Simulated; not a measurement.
Input (PBE0/def2-SVP):

Input:
```yaml
crystal:
  periodic: [false, false, false]
  atoms:
    - {symbol: C, position_ang: [2.38826671, 0.46351488, -0.51739442]}
    - {symbol: C, position_ang: [1.48485984, -0.10275107, 0.59428643]}
    - {symbol: C, position_ang: [0.09551236, 0.45400259, 0.60776908]}
    - {symbol: C, position_ang: [-0.95027111, -0.19946429, -0.01578725]}
    - {symbol: O, position_ang: [-0.89942077, -1.30969404, -0.63385421]}
    - {symbol: C, position_ang: [-2.33249594, 0.46931740, 0.04164282]}
    - {symbol: H, position_ang: [2.49073128, 1.54935485, -0.42007409]}
    - {symbol: H, position_ang: [1.93923782, 0.26056424, -1.49192857]}
    - {symbol: H, position_ang: [3.39699305, 0.02482543, -0.50109178]}
    - {symbol: H, position_ang: [1.40911074, -1.18564536, 0.44826363]}
    - {symbol: H, position_ang: [1.99110424, 0.05754846, 1.55931309]}
    - {symbol: H, position_ang: [-0.07749514, 1.41241543, 1.08780816]}
    - {symbol: H, position_ang: [-2.69161929, 0.64822464, -0.97778053]}
    - {symbol: H, position_ang: [-2.33165615, 1.41703109, 0.58918643]}
    - {symbol: H, position_ang: [-3.04627170, -0.21448359, 0.51403735]}
basis:
  gaussian:
    orbitals: def2-SVP
hamiltonian:
  xc: {name: PBE0}
total_charge: -1
```

End of the output:

```
integrals: 0.07 GiB planned
1455 factors; their error is unknown
0.18 GiB of the device are held for the grids
0.60 GiB of device memory are held for the factors and their scratch space
mean field: 0.47 GiB planned
mean field evaluation 1: about -7359.3476 eV, gradient 4.8e1 eV
mean field evaluation 2: about -7357.6396 eV, gradient 5.6e1 eV
mean field evaluation 4: about -7364.7980 eV, gradient 3.2e0 eV
mean field evaluation 8: about -7364.8184 eV, gradient 4.0e-2 eV
mean field evaluation 16: about -7364.8002 eV, gradient 5.1e-5 eV
mean field -7364.80020665 eV, -270.6514155535 hartree, gradient 5.1e-5 eV, S^2 0.000000; 0 other end points of the search recorded, 0 dependent functions left out
reference -7364.80023207 eV, -270.6514164877 hartree; 24, 24 occupied and 105, 105 virtual orbitals, 1455 factors
Total energy: -7364.80023207 eV, -270.6514164877 hartree
```
